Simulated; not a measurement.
Gas-phase electronic energies from the program, PBE0-D4/def2-TZVP geometries. CCSD(T)/CBS is the MP2 limit (def2-TZVPP, def2-QZVPP) plus CCSD(T) − MP2 in def2-TZVPP, frozen cores. This one scheme is used for every species. Double bonds are as drawn, so ΔE can hold a change between cis and trans. DFT in def2-TZVPP. B3LYP here is the variant with VWN-RPA as its local correlation; programs differ in this. For Se outer-core shells are correlated without core-valence functions, which leaves a few kJ/mol of doubt a bond. Scalar relativity is left out up to krypton. One conformer a species, not always the lowest.

`C[Se][SiH3]` + `B/C=C/B` → `B/C=C/[Se][SiH3]` + `BC`  (redistribution)

(1) Is it downhill or uphill in electronic energy at CCSD(T)/CBS, and by how much? (An estimate is asked.)

(2) What do these levels give: PBE0-D4, B3LYP-D4, PBE, r2SCAN, PBE0, B3LYP, HF/def2-TZVPP, SCS-MP2/def2-TZVPP, CCSD(T)/def2-TZVPP, HF/def2-QZVPP, HF/CBS(def2), CCSD/CBS(def2)? (Estimate.)

Largest T1 diagnostic among the species: 0.012.

## Answers

(1) Computed: Downhill: ΔE = -14.3 kJ/mol.

(2) The calculation gave: PBE0-D4 -22.5, B3LYP-D4 -19.6, PBE -27.4, r2SCAN -27.0, PBE0 -21.2, B3LYP -17.5, HF/def2-TZVPP -0.1, SCS-MP2/def2-TZVPP -14.7, CCSD(T)/def2-TZVPP -15.0, HF/def2-QZVPP 0.1, HF/CBS(def2) 0.1, CCSD/CBS(def2) -11.5 kJ/mol.

From PBE to PBE0 (25 % exact exchange), in def2-TZVPP and without D4, ΔE moves by +6.2 kJ/mol. In def2-TZVPP, CCSD(T) changes the Hartree–Fock value by −15.0 kJ/mol (the triples alone add −2.9 kJ/mol) and MP2 changes it by −20.1 kJ/mol.

Wall times of runs on species here (7 to 12 atoms): PBE0-D4/def2-TZVPP single point (4 runs), 1.3 to 7 s each on 2 to 4 threads; CCSD(T)/def2-QZVPP single point, 6.5 s on one NVIDIA H100 GPU, with 2 threads; PBE0-D4/def2-TZVP relaxation (4 runs), 12 to 97 s each on 2 to 4 threads; PBE0-D4/def2-TZVP vibrational analysis (3 runs), 38 s to 4 min each on 2 threads. They ran on Arm Neoverse V1 or Arm Neoverse V2 (where recorded). Some hosts and some GPUs were shared, so the times are rough. The program was a development build.
